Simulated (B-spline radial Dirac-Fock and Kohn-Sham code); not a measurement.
Run log: Bk

ΔSCF core binding energies without Breit or QED terms, calculated with a radial B-spline solver. Keys: rel is the Hamiltonian (dirac, or spin-free x2c and nr, where L3 and M5 stand for the whole 2p and 3d shells), method is hf or an exchange,correlation pair (spin-unpolarised, also for the hole states), nuc the nuclear model, radius_factor scales its radius, rmax is the box in bohr, h the logarithmic mesh step, order the B-spline order, points the quadrature points per cell, c_factor scales the speed of light, and damp, ndamp, maxit and tol steer the iteration. The run stops when the commutator error falls below 10·tol·max(1, Z/10), or the numerical noise floor, and the energy has settled to about 1e-8 Ha; the virial ratio is −V/T.

Input (task.json):

```json
{"items": [{"Z": 97, "q": 0, "cfg": [[1, 0, 2], [2, 0, 2], [2, 1, 6], [3, 0, 2], [3, 1, 6], [3, 2, 10], [4, 0, 2], [4, 1, 6], [4, 2, 10], [4, 3, 14], [5, 0, 2], [5, 1, 6], [5, 2, 10], [5, 3, 9], [6, 0, 2], [6, 1, 6], [7, 0, 2]], "A": 247, "rrms": 5.8153, "do": "settings", "holes": ["K", "L3", "M5"],
  "settings": [{"rel": "nr", "method": "hf", "nuc": "fermi", "radius_factor": 1.0, "rmax": 45.0, "h": 0.12, "order": 5, "points": 10, "c_factor": 1.0, "maxit": 60, "damp": 0.5, "ndamp": 3, "tol": 1e-08}]}]}
```

Command: `python xray2_run.py task.json out`

Ground-state iterations:

```
iter   energy (Ha)        error
   1   -29059.53208542  1.75e+00
   2   -29077.40485363  4.32e-01
   3   -29098.12646977  1.21e-01
   4   -29099.58278786  3.91e-02
   5   -29099.83383393  8.25e-03
   6   -29099.85106706  5.35e-03
   7   -29099.85415498  1.47e-03
   8   -29099.85482726  8.90e-04
   9   -29099.85496935  1.02e-04
  10   -29099.85497314  2.15e-05
  11   -29099.85497336  3.70e-06
  12   -29099.85497337  6.38e-07
```

The ground state converged in 12 iterations, with total energy -29099.85497 Ha, virial ratio 2.00000 and highest orbital energy -4.47 eV. ΔSCF binding energies: K (1s) 112764.6 eV, L3 (2p3/2) 19271.4 eV, M5 (3d5/2) 4262.0 eV.
